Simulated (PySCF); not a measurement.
# Cf⁶⁰⁺: ionisation energy

Cf⁶⁰⁺ [Kr] 4d2 [4d3/2^2, M_J = 2] → Cf⁶¹⁺ [Kr] 4d1 [4d3/2^1, M_J = 3/2], as a difference of total energies. Computed with PySCF 2.14 in an uncontracted even-tempered set (16 s from 11 bohr⁻², ratio 2.8; 14 p from 14 bohr⁻², ratio 2.8; 9 d from 14 bohr⁻², ratio 2.8; 3 f from 50 bohr⁻², ratio 3), with the two-component X2C-1e Hamiltonian. Correlated levels: [Ar] 3d10 frozen; the 90 highest virtual spinors dropped. "Screened" scales the spin-orbit matrix elements by Boettger's factors to mimic the two-electron term; Breit and QED terms are absent.

| method | ionisation energy (eV) |
| --- | --- |
| GHF (spin-free) | 3869.8 |
| GMP2 (spin-free) | 3869.5 |
| GHF (screened spin-orbit) | 3916.2 |
| GMP2 (screened spin-orbit) | 3916.1 |

Breit and QED terms and the two-electron picture change are absent.

The spin-free rows relax to the high-spin LS determinant and lack the spin-orbit shift.

The labels give the starting determinants; with spin-orbit coupling the two ends relaxed to ⟨J²⟩ = 6.00, ⟨L²⟩ = 10.25, ⟨S²⟩ = 1.75 and ⟨J²⟩ = 3.75, ⟨L²⟩ = 6.29, ⟨S²⟩ = 1.04.

For comparison: 3915 ± 10 eV (theoretical estimate listed by NIST; NIST Atomic Spectra Database, ionization energies).
